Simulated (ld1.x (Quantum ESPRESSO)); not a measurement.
# Logarithmic derivatives: Fr (Z = 87), TM semilocal

ld1.x (Quantum ESPRESSO) 7.5 input, shortened:

```
&input
   title='Fr', zed=87., rel=1, dft='PBE', iswitch=3,
   config='[Rn] 6d0 7s0.5 7p0'
 /
 &inputp
   pseudotype=1, tm=.true., lloc=1,
   nlcc=.false.
 /
3
7S  1  0   0.50   0.00  3.40  3.40  0.0
6D  3  2   0.00   0.00  4.20  4.20  0.0
6P  2  1   6.00   0.00  3.80  3.80  0.0
 &test
   configts(1)='6p6 6d0 7s0.5 7p0'
 /
```

The phase is arctan(r·u′/u) with u = r·R(r), unwrapped; energies in Ry, scanned from -3 to 5 Ry. A pole is an energy at which the radial function vanishes at the test radius. The pseudo phase is shifted by a multiple of π to meet the all-electron one at the reference energy, and phase errors are pseudo minus all-electron; the curves can meet again beyond the range given. Levels narrower than the energy grid can be missing from the lists of poles.

Q: For each channel, where are the poles, and over which energies does the pseudopotential scatter like the atom?

A:

```
channel  radius (bohr)  reference energy (Ry)  poles, all-electron      poles, pseudo  unbroken range about the reference energy with phases within 0.05 rad  phase error 1 Ry above the reference energy (rad)
      s           4.55                  -0.29    -2.27, 0.50, 3.68   0.32, 1.26, 4.01                                                            -2.2 to 0.3                                             -1.598
      p           4.55                  -1.08    -1.04, 1.28, 4.72  -1.04, 1.02, 3.81                                                             below -0.2                                             -0.106
      d           4.55                  -0.15           0.25, 2.62         0.25, 2.47                                                              below 1.0                                             -0.020
```

Phases in the s channel:

| E (Ry) | all-electron | pseudo |
| --- | --- | --- |
| -3.00 | 1.430 | -1.711 |
| -2.76 | 1.422 | -1.718 |
| -2.52 | 1.410 | -1.727 |
| -2.28 | 0.823 | -1.737 |
| -2.04 | -1.742 | -1.750 |
| -1.80 | -1.762 | -1.767 |
| -1.56 | -1.784 | -1.788 |
| -1.32 | -1.814 | -1.819 |
| -1.08 | -1.860 | -1.865 |
| -0.84 | -1.941 | -1.948 |
| -0.60 | -2.131 | -2.138 |
| -0.36 | -2.865 | -2.867 |
| -0.12 | -4.189 | -4.200 |
| 0.12 | -4.540 | -4.571 |
| 0.36 | -4.667 | -4.738 |
| 0.60 | -4.740 | -5.057 |
| 0.84 | -4.798 | -7.591 |
| 1.08 | -4.859 | -7.798 |
| 1.32 | -4.942 | -7.870 |
| 1.56 | -5.104 | -7.921 |
| 1.80 | -5.628 | -7.974 |
| 2.04 | -7.026 | -8.048 |
| 2.28 | -7.513 | -8.195 |
| 2.52 | -7.663 | -8.753 |
| 2.76 | -7.735 | -10.342 |
| 3.00 | -7.780 | -10.738 |
| 3.24 | -7.811 | -10.858 |
| 3.48 | -7.836 | -10.919 |
| 3.72 | -7.858 | -10.959 |
| 3.96 | -7.878 | -10.990 |
| 4.20 | -7.898 | -11.019 |
| 4.44 | -7.920 | -11.050 |
| 4.68 | -7.948 | -11.088 |
| 4.92 | -7.985 | -11.150 |

The calculation behind this took 2.4 s of wall time on one thread (processor not recorded).
